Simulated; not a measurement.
The same redistribution along the group F, Cl, Br.

Computed with an electronic-structure code on PBE0-D4/def2-TZVP structures; ΔE is electronic, products minus reactants. CBS: MP2 limit from def2 TZ/QZ plus the TZ coupled-cluster correction, frozen cores. Functionals use def2-TZVPP. B3LYP here is the variant with VWN-RPA as its local correlation; programs differ in this. Elements past krypton have def2 core potentials. For Br, Sn outer-core shells are correlated without core-valence functions, which leaves a few kJ/mol of doubt a bond. Scalar relativity is left out up to krypton. Each species was taken in one conformer, which may not be the lowest.

```
                                                         reaction  PBE-D4 (kJ/mol)  LDA (SPW92) (kJ/mol)  B3LYP-D4 (kJ/mol)
  `[CH3][Sn][F]` + `CO[CH2][ZnH]` → `C[O][Sn][F]` + `C[CH2][ZnH]`             -146                  -145               -147
`[CH3][Sn][Cl]` + `CO[CH2][ZnH]` → `C[O][Sn][Cl]` + `C[CH2][ZnH]`             -142                  -140               -142
`[CH3][Sn][Br]` + `CO[CH2][ZnH]` → `C[O][Sn][Br]` + `C[CH2][ZnH]`             -140                  -138               -141
```

**Question.** Give the CCSD(T)/CBS values in the same order. (Estimate.)

**Answer.** The calculation gave: -149, -143, -141 kJ/mol.

Largest T1 diagnostic: 0.017, for `C[O][Sn][F]`.

Wall times of runs on species here (6 to 10 atoms): PBE-D4/def2-TZVPP single point (8 runs), 0.9 to 2.3 s each; PBE0-D4/def2-TZVP vibrational analysis (8 runs), 33 s to 2.2 min each. They ran on 2 to 4 threads of various AMD EPYC, Arm Neoverse and Intel Xeon processors (where recorded). Some hosts were shared, and the program was a development build.
